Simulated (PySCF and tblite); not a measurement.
Results of a calculation; reference values are marked as such.
C₁₂H₁₀, numbered as in [CH2:1]=[CH:2][c:3]1[cH:4][cH:5][c:6]2[c:7]([cH:8]1)[CH:9]=[CH:10][C:11]2=[CH2:12].

Geometries GFN2-xTB; weights from PBE0-D3(BJ)/6-31G* energies and GFN2-xTB thermal corrections, with symmetry numbers and mirror pairs. Conformers within 3 kcal/mol (GFN2-xTB free energy) were kept, 10 at most. Of two unlike H on one atom, a is the less shielded (PBE0/6-31G*). Codes: tblite and PySCF.

An NOE distance is ⟨r⁻⁶⟩^(−1/6) over all pairs of like atoms and, for the average, over conformers.

Torsions listed: C1–C2–C3–C4. The 5-ring runs over atoms 6–7–9–10–11.

```json
{"conformer": "1", "shape": "5-ring flat; 179°", "weight %": "55.0"}
{"conformer": "2", "shape": "5-ring flat; 3°", "weight %": "45.0"}
```

Question: Which H–H contacts under 3.5 Å would NOEs report (pairs on one atom left out) at 298.15 K?

Answer: 
| pair | in 1 (Å) | in 2 (Å) | average (Å) |
| --- | --- | --- | --- |
| H1a ··· H8 | 2.15 | 4.67 | 2.37 |
| H1b ··· H2 | 2.41 | 2.41 | 2.41 |
| H1a ··· H4 | 4.65 | 2.15 | 2.45 |
| H4 ··· H5 | 2.46 | 2.45 | 2.45 |
| H2 ··· H4 | 2.30 | 3.79 | 2.52 |
| H5 ··· H12a | 2.53 | 2.53 | 2.53 |
| H2 ··· H8 | 3.81 | 2.31 | 2.62 |
| H9 ··· H10 | 2.64 | 2.64 | 2.64 |
| H10 ··· H12b | 2.71 | 2.71 | 2.71 |
| H8 ··· H9 | 2.86 | 2.88 | 2.87 |
| H1a ··· H2 | 3.06 | 3.06 | 3.06 |

Longer pairs under the limit may be missing.

Time and hardware: the run behind this (22 atoms in its input) took 5 min (wall time) on one thread of Intel Xeon at 2.5 GHz. The host was shared with other jobs.
